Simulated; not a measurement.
`C#CBP` + H–F → `C#CBF` + PH₃ at 400 K and 1 bar (cleavage of the B–P bond).

Gas-phase electronic energies from the program, PBE0-D4/def2-TZVP geometries. CCSD(T)/CBS is the MP2 limit (def2-TZVPP, def2-QZVPP) plus CCSD(T) − MP2 in def2-TZVPP, frozen cores. This one scheme is used for every species. Each species was taken in one conformer, which may not be the lowest.

| species | CCSD(T)/CBS energy (Eh) | H − E (kJ/mol) | S (J/(mol·K)) |
| --- | --- | --- | --- |
| `C#CBP` | -444.17035 | 155.8 | 333.9 |
| H–F | -100.39570 | 36.5 | 182.2 |
| `C#CBF` | -201.88373 | 111.1 | 300.7 |
| PH₃ | -342.72256 | 77.1 | 221.7 |

H − E and S are ideal-gas, rigid-rotor, harmonic terms from PBE0-D4/def2-TZVP, for one conformer and one mirror image of each species. 1 Eh = 2625.50 kJ/mol, R = 8.31446 J/(mol·K).

By hand: ΔE, ΔH, ΔS and ΔG.

ΔE = (-201.88373) + (-342.72256) − (-444.17035) − (-100.39570) = -0.04024 Eh = -105.7 kJ/mol. Δ(H − E) = 111.1 + 77.1 − 155.8 − 36.5 = -4.1, so ΔH = -109.8 kJ/mol. ΔS = 300.7 + 221.7 − 333.9 − 182.2 = 6.3 J/(mol·K). ΔG = -109.8 − 400 × (6.3)/1000 = -112.3 kJ/mol.

By hand: the equilibrium constant, and the temperature at which ΔG would vanish if ΔH and ΔS stayed fixed.

log₁₀ K = −ΔG/(RT ln 10) = 14.7. ΔH and −TΔS have one sign here, so there is no such temperature.

The number of gas molecules stays the same, so ΔS is small and ΔH decides. A doubt of 5 kJ/mol in ΔE shifts log₁₀ K by 0.7 here. Other conformers and mirror images would add mixing entropy, several J/(mol·K) or more a flexible species. These are equilibria of isolated gas molecules and say nothing of rates. Largest T1 diagnostic: 0.017 (customary marks: 0.02 for closed shells, 0.045 for open ones).

ΔS is within the doubt of such terms, so its sign, and with it that verdict, could turn.

Wall times of runs on species here (2 to 8 atoms): PBE0-D4/def2-TZVPP single point (4 runs), 0.15 to 2.5 s each; CCSD(T)/def2-QZVPP single point (2 runs), 0.75 to 10 s each; PBE0-D4/def2-TZVP relaxation (4 runs), 0.76 to 21 s each; CCSD(T)/def2-TZVPP single point (4 runs), 0.25 to 44 s each; MP2/def2-QZVPP single point (2 runs), 6.5 to 16 s each; PBE0-D4/def2-TZVP vibrational analysis (4 runs), 1.2 to 94 s each. They ran on 2 threads of Arm Neoverse V1 (where recorded). Some hosts were shared, and the program was a development build.
